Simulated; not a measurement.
Reaction (substitution at a C–B bond): `BCC(C)=S` + H–F → `CC(=S)CF` + BH₃

Gas-phase electronic energies from the program, PBE0-D4/def2-TZVP geometries. CCSD(T)/CBS is the MP2 limit (def2-TZVPP, def2-QZVPP) plus CCSD(T) − MP2 in def2-TZVPP, frozen cores. This one scheme is used for every species. DFT in def2-TZVPP. B3LYP here is the variant with VWN-RPA as its local correlation; programs differ in this. One conformer a species, not always the lowest.

`BCC(C)=S`:

```xyz
12

B     0.404    0.424   -1.687
C    -0.738    0.067   -0.683
C    -0.440    0.369    0.743
C     0.495   -0.577    1.420
S    -1.067    1.664    1.492
H     0.151    0.470   -2.854
H     1.528    0.606   -1.320
H    -1.685    0.509   -1.001
H    -0.834   -1.025   -0.838
H     1.399   -0.712    0.817
H     0.022   -1.563    1.496
H     0.764   -0.232    2.415
```

H–F:

```xyz
2

F    -0.408   -0.125   -0.171
H     0.408    0.125    0.171
```

`CC(=S)CF`:

Cartesian coordinates in Å:
```
C 1.035 0.761 0.123
C -0.411 0.462 -0.033
S -1.575 1.580 -0.133
C -0.793 -0.990 -0.102
F 0.297 -1.829 0.001
H 1.419 0.281 1.030
H 1.207 1.834 0.163
H 1.599 0.317 -0.705
H -1.294 -1.191 -1.053
H -1.487 -1.224 0.710
```

BH₃:

Z-matrix (Å, degrees):
```
B
H 1 1.193
H 1 1.193 2 120.0
H 1 1.193 2 120.0 3 180.0
```

CCSD(T)/CBS gives +1.11 eV.

Task: Another level gave +0.90 eV. Which?
A. B3LYP/def2-TZVPP
B. B3LYP-D4/def2-TZVPP
C. CCSD/def2-TZVPP
D. MP2/def2-TZVPP

Result: A. B3LYP 0.90, CCSD/def2-TZVPP 1.02, B3LYP-D4 0.97, MP2/def2-TZVPP 1.16 eV.

Largest T1 diagnostic among the species: 0.015.

The D4 term adds +0.07 eV with B3LYP and +0.04 eV with PBE0; it sums over pairs of atoms, weighted by their polarisabilities, and B3LYP, whose exchange is more repulsive, gets the larger term. In def2-TZVPP, CCSD(T) changes the Hartree–Fock value by +0.27 eV (the triples alone add +0.02 eV) and MP2 changes it by +0.38 eV.

CCSD(T)/CBS has its own doubt, a few kJ/mol and more with outer-core shells, so smaller differences from it don't rank the levels.

Wall times of runs on species here (2 to 12 atoms): PBE0-D4/def2-TZVPP single point (4 runs), 0.15 to 3.5 s each on 2 to 4 threads; B3LYP-D4/def2-TZVPP single point (4 runs), 0.25 to 6 s each on 2 to 4 threads; CCSD(T)/def2-QZVPP single point (2 runs), 0.75 to 4.6 s each on 2 threads; PBE0-D4/def2-TZVP relaxation (4 runs), 0.76 to 52 s each on 2 to 4 threads; MP2/def2-QZVPP single point (2 runs), 19 to 35 s each on 4 threads; CCSD(T)/def2-TZVPP single point (4 runs), 0.25 s to 3.1 min each on 2 to 4 threads. They ran on Arm Neoverse V1 or Arm Neoverse V2 (where recorded). Some hosts were shared with other jobs. The program was a development build.
